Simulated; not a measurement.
A set of 12 reactions (ligand exchange), with CCSD(T)/CBS values in kJ/mol:

| reaction | ΔE |
| --- | --- |
| `BO[CH2][GeH3]` + `C[NH][InH2]` → `C[N]([GeH3])[InH2]` + `BOC` | -39.3 |
| `[SiH3]C1(Cl)[SiH2][SiH2]1` + `NC[SiH2]S` → `NC[SiH2]S[SiH3]` + `ClC1[SiH2][SiH2]1` | -43.1 |
| `C=[CH][AlH][SiH2]Cl` + `N[Si](F)(F)Cl` → `F[Si](F)(Cl)N[SiH2]Cl` + `C=[CH][AlH2]` | -61.9 |
| `BN[SiH2]C` + `OCCO` → `BOCCO` + `C[SiH2]N` | 2.1 |
| `C[Se][GeH2][OH]` + CH₃OH → `C[O][GeH2][OH]` + `C[SeH]` | 31.4 |
| `C=NB(C)F` + `CC(=O)O` → `CB(F)OC(C)=O` + `C=N` | -32.9 |
| `N=C=C[SiH3]` + `OBCl` → `[SiH3]OBCl` + `C=C=N` | -62.7 |
| `FC([SiH3])Br` + `[OH][GaH][F]` → `[F][GaH][O][SiH3]` + `FCBr` | -120.5 |
| `[AlH2][SiH]([SiH3])O[SiH3]` + `SC1CO1` → `[SiH3]SC1CO1` + `[AlH2][SiH2]O[SiH3]` | -55.0 |
| `CCSS[SiH3]` + `OBF` → `FBO[SiH3]` + `CCSS` | -25.2 |
| `N=C([SiH3])S` + `C[NH][AlH][F]` → `C[N]([SiH3])[AlH][F]` + `N=CS` | -57.1 |
| `FC1=C([SiH3])N1` + `[OH][Mg][Cl]` → `[SiH3][O][Mg][Cl]` + `FC1=CN1` | -78.8 |

Gas-phase electronic energies from the program, PBE0-D4/def2-TZVP geometries. CCSD(T)/CBS is the MP2 limit (def2-TZVPP, def2-QZVPP) plus CCSD(T) − MP2 in def2-TZVPP, frozen cores. This one scheme is used for every species. Functionals use def2-TZVPP. Elements past krypton have def2 core potentials. For Br, Ga, Ge, In, Mg, Se outer-core shells are correlated without core-valence functions, which leaves a few kJ/mol of doubt a bond. Scalar relativity is left out up to krypton. One conformer a species, not always the lowest. Close contacts that the SMILES don't draw, and that count in the energies: H···Si 1.61 Å in `[SiH3]C1(Cl)[SiH2][SiH2]1`; H···Si 1.61 Å in `ClC1[SiH2][SiH2]1`.

Problem. Give the mean, mean absolute and largest difference (level minus CCSD(T)/CBS, kJ/mol) for: PBE-D4, ωB97X-V, ωB97M-V, r2SCAN, PBE0, HF/def2-TZVPP, MP2/def2-TZVPP, SCS-MP2/def2-TZVPP, CCSD/def2-TZVPP, HF/def2-QZVPP, MP2/def2-QZVPP, SCS-MP2/def2-QZVPP, HF/CBS(def2), CCSD/CBS(def2). (Estimate.)

Solution. The calculation gave: 
```json
{"level": "PBE-D4", "mean": "11.7", "mean absolute": "12.9", "largest": "19.2"}
{"level": "ωB97X-V", "mean": "-0.2", "mean absolute": "2.3", "largest": "5.5"}
{"level": "ωB97M-V", "mean": "0.0", "mean absolute": "2.5", "largest": "6.7"}
{"level": "r2SCAN", "mean": "3.3", "mean absolute": "4.6", "largest": "10.9"}
{"level": "PBE0", "mean": "6.9", "mean absolute": "8.3", "largest": "15.9"}
{"level": "HF/def2-TZVPP", "mean": "-12.9", "mean absolute": "13.1", "largest": "-32.1"}
{"level": "MP2/def2-TZVPP", "mean": "-1.8", "mean absolute": "3.9", "largest": "-9.3"}
{"level": "SCS-MP2/def2-TZVPP", "mean": "-4.5", "mean absolute": "4.7", "largest": "-10.1"}
{"level": "CCSD/def2-TZVPP", "mean": "-2.8", "mean absolute": "3.3", "largest": "-7.9"}
{"level": "HF/def2-QZVPP", "mean": "-14.0", "mean absolute": "14.1", "largest": "-33.5"}
{"level": "MP2/def2-QZVPP", "mean": "-1.6", "mean absolute": "3.6", "largest": "-9.3"}
{"level": "SCS-MP2/def2-QZVPP", "mean": "-4.3", "mean absolute": "4.6", "largest": "-10.0"}
{"level": "HF/CBS(def2)", "mean": "-14.2", "mean absolute": "14.3", "largest": "-33.7"}
{"level": "CCSD/CBS(def2)", "mean": "-1.9", "mean absolute": "2.1", "largest": "-4.9"}
```

The largest T1 diagnostic in the set is 0.016, for `C[NH][InH2]` (customary mark 0.02).

CCSD(T)/CBS is a level of theory with its own doubt, and the functionals carry their triple-zeta basis error, so these figures describe this set and don't rank the functionals.

Wall-clock times of runs on species here (4 to 14 atoms): PBE-D4/def2-TZVPP single point (48 runs), 0.6 to 12 s each on 2 to 4 threads, plus one NVIDIA H100 GPU for 4 of the runs; wB97X-V/def2-TZVPP single point (48 runs), 1.6 to 51 s each on 2 to 4 threads, plus one NVIDIA H100 GPU for 4 of the runs; wB97M-V/def2-TZVPP single point (48 runs), 2.1 to 74 s each on 2 to 4 threads, plus one NVIDIA H100 GPU for 4 of the runs; MP2/def2-QZVPP single point (35 runs), 3.6 to 70 s each on 2 to 4 threads, plus one NVIDIA H100 GPU for 3 of the runs; PBE0-D4/def2-TZVP relaxation (48 runs), 6 s to 3.8 min each on 2 to 4 threads, plus one NVIDIA H100 GPU for 5 of the runs; PBE0-D4/def2-TZVP vibrational analysis (33 runs), 8.5 s to 9.5 min each on 2 to 4 threads, plus one NVIDIA H100 GPU for 3 of the runs. They ran on various AMD EPYC, Arm Neoverse and Intel Xeon processors (where recorded). Some hosts and some GPUs were shared, so the times are rough. The program was a development build.
